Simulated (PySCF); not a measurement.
HO$_{3}$S, charge -1, singlet, geometry from GFN2-xTB (a state made from the parent by changing its charge); B3LYP/cc-pVDZ (PySCF).

The PySCF input:
```python
from pyscf import gto, scf, dft

mol = gto.Mole()
mol.atom = '''
    O    -0.30337657    1.37094129    0.14916757
    S    -0.22682072   -0.02602722   -0.35122204
    O    -0.98528832   -0.96344190    0.49967529
    O     1.51716200   -0.40113072   -0.00777511
    H     1.80115449    0.36548603    0.49101065
'''
mol.basis = 'cc-pvdz'
mol.charge = -1
mol.verbose = 4
mol.build()

mf = dft.RKS(mol)
mf.xc = 'b3lyp'
mf.kernel()
```

Output, abridged:

```
PySCF version 2.14.0

[INPUT] verbose = 4
[INPUT] num. atoms = 5
[INPUT] num. electrons = 42
[INPUT] charge = -1
[INPUT] spin (= nelec alpha-beta = 2S) = 0
[INPUT] symmetry False subgroup None
[INPUT] Mole.unit = angstrom
[INPUT] Symbol           X                Y                Z      unit          X                Y                Z       unit  Magmom
[INPUT]  1 O     -0.303376570000   1.370941290000   0.149167570000 AA   -0.573298629910   2.590703570958   0.281885853967 Bohr   0.0
[INPUT]  2 S     -0.226820720000  -0.026027220000  -0.351222040000 AA   -0.428629040177  -0.049184317584  -0.663713464511 Bohr   0.0
[INPUT]  3 O     -0.985288320000  -0.963441900000   0.499675290000 AA   -1.861925078533  -1.820641327931   0.944249449313 Bohr   0.0
[INPUT]  4 O      1.517162000000  -0.401130720000  -0.007775110000 AA    2.867020666597  -0.758027200950  -0.014692828488 Bohr   0.0
[INPUT]  5 H      1.801154490000   0.365486030000   0.491010650000 AA    3.403688694131   0.690668499055   0.927875652745 Bohr   0.0

nuclear repulsion = 180.194173586739
number of shells = 23
number of NR pGTOs = 126
number of NR cGTOs = 65
basis = cc-pvdz
ecp = {}

******** <class 'pyscf.dft.rks.RKS'> ********
method = RKS
initial guess = minao
damping factor = 0
level_shift factor = 0
DIIS = <class 'pyscf.scf.diis.CDIIS'>
diis_start_cycle = 1
diis_space = 8
diis_damp = 0
SCF conv_tol = 1e-09
SCF conv_tol_grad = None
SCF max_cycles = 50
direct_scf = True
direct_scf_tol = 1e-13
XC library pyscf.dft.libxc version 7.1.2
    S. Lehtola, C. Steigemann, M. J. T. Oliveira, and M. A. L. Marques,  SoftwareX 7, 1–5 (2018)
XC functionals = b3lyp
    P. J. Stephens, F. J. Devlin, C. F. Chabalowski, and M. J. Frisch,  J. Phys. Chem. 98, 11623 (1994)
radial grids:
    Treutler-Ahlrichs [JCP 102, 346 (1995); DOI:10.1063/1.469408] (M4) radial grids

becke partition: Becke, JCP 88, 2547 (1988); DOI:10.1063/1.454033
pruning grids: <function nwchem_prune>
grids dens level: 3
symmetrized grids: False
atomic radii adjust function: <function treutler_atomic_radii_adjust>
small_rho_cutoff = 0
Set gradient conv threshold to 3.16228e-05
Initial guess from minao.
tot grids = 70936
init E= -625.085726641271
  HOMO = -0.308108581985018  LUMO = -0.0656737026397423  gap/eV = 6.59699
cycle= 1 E= -624.132228547171  delta_E= 0.953  |g|= 1.35  |ddm|= 2.65
  HOMO = 0.129661253916468  LUMO = 0.299367928251908  gap/eV = 4.61795
cycle= 2 E= -623.48677877456  delta_E= 0.645  |g|= 2.25  |ddm|= 2.45
  HOMO = 0.0190053981472436  LUMO = 0.268329540364381  gap/eV = 6.78446
cycle= 3 E= -624.454230393383  delta_E= -0.967  |g|= 0.256  |ddm|= 1.69
  HOMO = 0.00101473039756561  LUMO = 0.25020538554214  gap/eV = 6.78082
cycle= 4 E= -624.463928025566  delta_E= -0.0097  |g|= 0.148  |ddm|= 0.314
  HOMO = -0.00479886938477403  LUMO = 0.24959537219732  gap/eV = 6.92242
cycle= 5 E= -624.467896214719  delta_E= -0.00397  |g|= 0.0331  |ddm|= 0.131
  HOMO = -0.00068442281986103  LUMO = 0.253240207815142  gap/eV = 6.90964
cycle= 6 E= -624.468133574525  delta_E= -0.000237  |g|= 0.00977  |ddm|= 0.0362
  HOMO = -0.000663309319146155  LUMO = 0.253238826404973  gap/eV = 6.90903
cycle= 7 E= -624.468149795696  delta_E= -1.62e-05  |g|= 0.00384  |ddm|= 0.0101
  HOMO = -0.000778366979437894  LUMO = 0.253175556508759  gap/eV = 6.91044
cycle= 8 E= -624.46815276684  delta_E= -2.97e-06  |g|= 0.000267  |ddm|= 0.00317
  HOMO = -0.000789261354026571  LUMO = 0.253187747844332  gap/eV = 6.91107
cycle= 9 E= -624.468152784995  delta_E= -1.82e-08  |g|= 7.9e-05  |ddm|= 0.000407
  HOMO = -0.000794706191597605  LUMO = 0.253180097471303  gap/eV = 6.91101
cycle= 10 E= -624.468152786492  delta_E= -1.5e-09  |g|= 1.14e-05  |ddm|= 9.52e-05
  HOMO = -0.000793654811588773  LUMO = 0.253180709235676  gap/eV = 6.91099
cycle= 11 E= -624.468152786515  delta_E= -2.34e-11  |g|= 4.95e-06  |ddm|= 1.34e-05
  HOMO = -0.000794400766913395  LUMO = 0.253180064196706  gap/eV = 6.91100
Extra cycle  E= -624.468152786516  delta_E= -2.27e-13  |g|= 7.02e-06  |ddm|= 9.66e-06
converged SCF energy = -624.468152786516
```
